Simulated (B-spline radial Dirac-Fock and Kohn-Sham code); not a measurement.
## The N6-O45O45 Auger spectrum of Rf³⁺

System: rutherfordium as Rf³⁺, configuration [Rn] 5f14 7s1 (predicted ground configuration).

The run's input, task.json:

```json
{"items": [{
  "Z": 104,
  "q": 3,
  "cfg": [[1, 0, 2], [2, 0, 2], [2, 1, 6], [3, 0, 2], [3, 1, 6], [3, 2, 10], [4, 0, 2], [4, 1, 6], [4, 2, 10], [4, 3, 14], [5, 0, 2], [5, 1, 6], [5, 2, 10], [5, 3, 14], [6, 0, 2], [6, 1, 6], [7, 0, 1]],
  "A": 267,
  "rrms": 5.9532,
  "do": ["binding", "quiet", "double"]
}]}
```

Launch: `python xray_run.py task.json out`

The computed values come from a B-spline atomic structure program: ΔSCF Dirac-Fock with Breit, self-energy and vacuum polarisation, finite nucleus, configuration average. The two-hole levels come from diagonalising the Coulomb interaction among the jj configurations; intensities are independent-particle Coulomb rates. Kinetic energies are from the vacuum level. Correlation and solid-state effects are left out. Open outer shells are spectators and are not coupled to the holes.

```tsv
kinetic energy (eV)	J	leading jj holes (weight)	leading LS term (weight)	intensity (%)
267.2	0	O4O4 (0.99)	¹S0 (0.52)	1.4
273.7	2	O4O4 (0.99)	³F2 (0.60)	21.0
289.5	4	O4O5 (0.99)	¹G4 (0.87)	50.7
290.0	1	O4O5 (1.00)	³P1 (1.00)	0.1
291.1	2	O4O5 (0.99)	³P2 (0.51)	2.7
293.6	3	O4O5 (1.00)	³F3 (1.00)	9.8
304.1	0	O5O5 (0.99)	³P0 (0.52)	0.3
309.2	2	O5O5 (1.00)	¹D2 (0.49)	8.4
311.5	4	O5O5 (0.99)	³F4 (0.87)	5.7
```

The strongest line, by its leading LS label ¹G4, lies at 289.5 eV. The mean weight of the leading component is 0.99 in jj and 0.71 in LS coupling, so jj labels describe these levels better.
